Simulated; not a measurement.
Reactions of C2H11NSi3, SMILES `C=C[Si](N)([SiH3])[SiH3]`.

Computed with an electronic-structure code on PBE0-D4/def2-TZVP structures; ΔE is electronic, products minus reactants. CCSD(T)/CBS is the MP2 limit (def2-TZVPP, def2-QZVPP) plus CCSD(T) − MP2 in def2-TZVPP, frozen cores. This one scheme is used for every species. Functionals use def2-TZVPP. B3LYP here is the variant with VWN-RPA as its local correlation; programs differ in this. One conformer a species, not always the lowest.

```json
{"reaction": "`C=C[Si](N)([SiH3])[SiH3]` + `CC[SiH2]N` → `C=C[SiH](N)CC` + `N[SiH]([SiH3])[SiH3]`", "HF/CBS(def2) (kJ/mol)": "-2", "B3LYP-D4 (kJ/mol)": "3", "ωB97M-V (kJ/mol)": "0", "MP2/CBS(def2) (kJ/mol)": "3", "CCSD(T)/CBS(def2) (kJ/mol)": "1"}
{"reaction": "`C=C[Si](N)([SiH3])[SiH3]` + H₂ → `N[SiH]([SiH3])[SiH3]` + `C=C`", "HF/CBS(def2) (kJ/mol)": "-43", "B3LYP-D4 (kJ/mol)": "-10", "ωB97M-V (kJ/mol)": "-12", "MP2/CBS(def2) (kJ/mol)": "-2", "CCSD(T)/CBS(def2) (kJ/mol)": "-12"}
{"reaction": "`C=C[Si](N)([SiH3])[SiH3]` + `N[SiH2]S` → `C=CS[SiH2]N` + `N[SiH]([SiH3])[SiH3]`", "HF/CBS(def2) (kJ/mol)": "45", "B3LYP-D4 (kJ/mol)": "41", "ωB97M-V (kJ/mol)": "44", "MP2/CBS(def2) (kJ/mol)": "43", "CCSD(T)/CBS(def2) (kJ/mol)": "43"}
{"reaction": "`C=C[Si](N)([SiH3])[SiH3]` + `N[SiH](O)S` → `N[SiH]([SiH3])S` + `C=C[Si](N)(O)[SiH3]`", "HF/CBS(def2) (kJ/mol)": "5", "B3LYP-D4 (kJ/mol)": "8", "ωB97M-V (kJ/mol)": "8", "MP2/CBS(def2) (kJ/mol)": "10", "CCSD(T)/CBS(def2) (kJ/mol)": "8"}
```

Largest T1 diagnostic: 0.013, for `C=C[Si](N)([SiH3])[SiH3]`.

Wall-clock times of runs on species here (2 to 17 atoms): PBE0-D4/def2-TZVPP single point (11 runs), 0.05 to 4.2 s each on 2 to 4 threads, plus one NVIDIA H100 GPU for 3 of the runs; PBE0-D4/def2-TZVP vibrational analysis (7 runs), 0.15 s to 2.4 min each on 2 to 4 threads. They ran on various AMD EPYC, Arm Neoverse and Intel Xeon processors (where recorded). Some hosts and some GPUs were shared, and the program was a development build.
